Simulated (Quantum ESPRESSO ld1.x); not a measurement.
Species: Fr47+. Configuration: [Kr] 4d4. All-electron calculation, non-relativistic Kohn-Sham, LDA (Slater exchange, VWN5 correlation), spin-unpolarised, spherical densities, point nucleus; relativity is left out, which matters for an element this heavy. Program: ld1.x of Quantum ESPRESSO 7.5.

Unscreened Slater integrals over Kohn-Sham orbitals (cm^-1).

integral,value
"F0(4d,4d)",583970
"F2(4d,4d)",298090
"F4(4d,4d)",203510
"F0(4d,4p)",571160
"F2(4d,4p)",291840
"G1(4d,4p)",351970
"G3(4d,4p)",228520
"F0(4d,4s)",566860
"G2(4d,4s)",267440
"F0(4d,3d)",745280
"F2(4d,3d)",225050
"F4(4d,3d)",113840
"G0(4d,3d)",69809
"G2(4d,3d)",90431
"G4(4d,3d)",71890
"F0(4d,3p)",720630
"F2(4d,3p)",232060
"G1(4d,3p)",60045
"G3(4d,3p)",60892
"F0(4p,4p)",561320
"F2(4p,4p)",292910
"F0(4p,4s)",557350
"G1(4p,4s)",374230
"F0(4p,3d)",713860
"F2(4p,3d)",202420
"G1(4p,3d)",65118
"G3(4p,3d)",65770
"F0(4p,3p)",696650
"F2(4p,3p)",222080
"G0(4p,3p)",58744
"G2(4p,3p)",71204
"F0(4s,4s)",553870
"F0(4s,3d)",702200
"G2(4s,3d)",61386
"F0(4s,3p)",686030
"G1(4s,3p)",69254
"F0(3d,3d)",1340400
"F2(3d,3d)",691030
"F4(3d,3d)",446490
"F0(3d,3p)",1223900
"F2(3d,3p)",584630
"G1(3d,3p)",611130
"G3(3d,3p)",411350
"F0(3p,3p)",1155100
"F2(3p,3p)",582800

Derived for the open shells (J is the average intra-shell exchange parameter used in DFT+U). 4d: Racah B = F2/49 - 5 F4/441 = 3776 cm^-1, C = 35 F4/441 = 16150 cm^-1, C/B = 4.28, F4/F2 = 0.683, J = (F2 + F4)/14 = 35830 cm^-1.

The calculation behind this took 1.1 s (wall time) on one thread (processor not recorded).
